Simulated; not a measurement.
Ideal-gas functions of CH$_{3}$BOS (`SC1BO1`) at 600 K and 1 bar, from a frequency run at PBE0-D4/def2-TZVP.

Molar mass 73.91 g/mol, point group C1 (symmetry number 1), electronic degeneracy 1, moments of inertia 23.77, 129.049, 135.225 u Å². Harmonic wavenumbers (cm⁻¹, unscaled): 242, 308, 361, 642, 690, 796, 883, 966, 1006, 1183, 1279, 1457, 2699, 2746, 3174.

Use S(trans) = R[1.5 ln M + 2.5 ln T − 1.1517]; rotational temperatures θ = 24.2544 K / I; S(rot) = R[ln(√π/σ · √(T³/θAθBθC)) + 1.5]; for each mode x = 1.438777 ν̃/T, S = R[x/(eˣ − 1) − ln(1 − e⁻ˣ)] and H = RT x/(eˣ − 1); 1 cm⁻¹ = 0.0119627 kJ/mol; R = 8.31446 J/(mol·K).

Problem. By hand: the entropy, in J/(mol·K).

Solution. Translation 177.1. Rotation: θ = 1.0204, 0.1879, 0.1794 K, giving 111.0. Vibration, mode by mode: 12.95, 11.02, 9.77, 5.50, 5.02, 4.10, 3.47, 2.97, 2.75, 1.97, 1.64, 1.17, 0.10, 0.09, 0.04, in all 62.6. Electronic 0.0. Sum 350.7 J/(mol·K).

Problem. By hand: H − E and G − E in kJ/mol, counted from the electronic energy.

Solution. Zero-point energy ½ × 18432 × 0.0119627 = 110.2; thermal vibration 22.1; translation, rotation and pV give 4 RT = 20.0. H − E = 152.3 kJ/mol, and G − E = 152.3 − 600 × 350.7/1000 = -58.1 kJ/mol.

Vibration gives 18 % of the entropy. The sum counts one conformer and one mirror image; others add a mixing term.

Wall-clock times of runs on this molecule (7 atoms): PBE0-D4/def2-TZVP relaxation, 25 s; PBE0-D4/def2-TZVP vibrational analysis, 80 s. They ran on 2 threads of Arm Neoverse V1. The hosts were shared with other jobs. The program was a development build.
